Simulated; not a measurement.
Input (B3LYP-D3(BJ)/def2-TZVP):

Input:
```yaml
crystal:
  periodic: [false, false, false]
  atoms:
    - {symbol: Zr, position_ang: [-0.00209966, 0.01139900, -0.00937742]}
    - {symbol: F, position_ang: [1.81265957, -0.26438446, -0.17728232]}
    - {symbol: F, position_ang: [-0.85737510, -0.41639159, 1.56617736]}
    - {symbol: F, position_ang: [-0.95852718, 0.71453886, -1.41937310]}
basis:
  gaussian:
    orbitals: def2-TZVP
hamiltonian:
  xc: b3lyp
  dispersion: d3bj
magnetization: {spin_polarized: true, initial_magnetization: 1}
relax: {f_tol: 0.002, max_steps: 150}
```

Output:

```
WARN dft: RAYON_NUM_THREADS=1 ignored (pool sized by the plan → 1); use --threads N
Functional definition: B3LYP
integrals: 0.04 GiB planned
823 factors; their error is unknown
mean field: 0.55 GiB planned
mean field evaluation 1: about -9434.2717 eV, gradient 4.9e1 eV
mean field evaluation 2: about -9399.4883 eV, gradient 1.2e2 eV
mean field evaluation 4: about -9440.9821 eV, gradient 2.4e0 eV
mean field evaluation 8: about -9441.0561 eV, gradient 8.2e-2 eV
mean field -9441.05609356 eV, -346.9524120607 hartree, gradient 5.7e-5 eV, S^2 0.750865; 0 other end points of the search recorded, 0 dependent functions left out
the calculation of the forces begins
reference -9441.05637101 eV, -346.9524222567 hartree; 20, 19 occupied and 113, 114 virtual orbitals, 823 factors
relax step   1: F+E_penalty+E_count = -9441.14481624 eV  Δ(F+E_penalty+E_count) = +0.000e0 eV  max|allowed force component| = 2.328e0 eV/Å  Δτ_max = 0.0000 Å  (29 SCF iters, accepted)
these checks for a lower state are left out or cut short: starts, cluster_reference, orbital_swaps, neighbouring_geometries, increment
integrals: 0.04 GiB planned
823 factors; their error is unknown
mean field: 0.55 GiB planned
mean field evaluation 16: about -9441.1782 eV, gradient 7.7e0 eV
mean field -9441.29492763 eV, -346.9611890510 hartree, gradient 7.4e-6 eV, S^2 0.750939; 0 other end points of the search recorded, 0 dependent functions left out
the calculation of the forces begins
reference -9441.29520522 eV, -346.9611992521 hartree; 20, 19 occupied and 113, 114 virtual orbitals, 823 factors
relax step   2: F+E_penalty+E_count = -9441.38224572 eV  Δ(F+E_penalty+E_count) = -2.374e-1 eV  max|allowed force component| = 2.298e-1 eV/Å  Δτ_max = 0.0638 Å  (32 SCF iters, accepted)
these checks for a lower state are left out or cut short: starts, cluster_reference, orbital_swaps, neighbouring_geometries, increment
integrals: 0.04 GiB planned
823 factors; their error is unknown
mean field: 0.55 GiB planned
mean field -9441.29796524 eV, -346.9613006810 hartree, gradient 2.2e-5 eV, S^2 0.750948; 0 other end points of the search recorded, 0 dependent functions left out
the calculation of the forces begins
reference -9441.29824285 eV, -346.9613108829 hartree; 20, 19 occupied and 113, 114 virtual orbitals, 823 factors
relax step   3: F+E_penalty+E_count = -9441.38511393 eV  Δ(F+E_penalty+E_count) = -2.868e-3 eV  max|allowed force component| = 1.169e-2 eV/Å  Δτ_max = 0.0081 Å  (34 SCF iters, accepted)
these checks for a lower state are left out or cut short: starts, cluster_reference, orbital_swaps, neighbouring_geometries, increment
integrals: 0.04 GiB planned
823 factors; their error is unknown
mean field: 0.55 GiB planned
mean field evaluation 32: about -9441.2980 eV, gradient 8.3e-6 eV
mean field -9441.29798114 eV, -346.9613012651 hartree, gradient 2.8e-5 eV, S^2 0.750949; 0 other end points of the search recorded, 0 dependent functions left out
the calculation of the forces begins
reference -9441.29825874 eV, -346.9613114671 hartree; 20, 19 occupied and 113, 114 virtual orbitals, 823 factors
relax step   4: F+E_penalty+E_count = -9441.38512104 eV  Δ(F+E_penalty+E_count) = -7.119e-6 eV  max|allowed force component| = 1.382e-4 eV/Å  Δτ_max = 0.0005 Å  (24 SCF iters, accepted)
integrals: 0.04 GiB planned
823 factors; their error is unknown
mean field: 0.55 GiB planned
mean field -9441.29798114 eV, -346.9613012651 hartree, gradient 2.8e-5 eV, S^2 0.750949; 3 other end points of the search recorded, 0 dependent functions left out
the calculation of the forces begins
reference -9441.29825874 eV, -346.9613114671 hartree; 20, 19 occupied and 113, 114 virtual orbitals, 823 factors
Total energy: -9441.38539865 eV, -346.9645137997 hartree
Atom 0 at    -0.001331     0.011361    -0.009920 Å, force    -0.000040    -0.000062     0.000001 eV/Å
Atom 1 at     1.883964    -0.275451    -0.183146 Å, force     0.000138    -0.000023     0.000056 eV/Å
Atom 2 at    -0.890974    -0.432596     1.626570 Å, force     0.000009     0.000066    -0.000120 eV/Å
Atom 3 at    -0.997002     0.741848    -1.473359 Å, force    -0.000108     0.000020     0.000063 eV/Å
Dipole moment:     0.000005     0.000063     0.000046 e Å
```
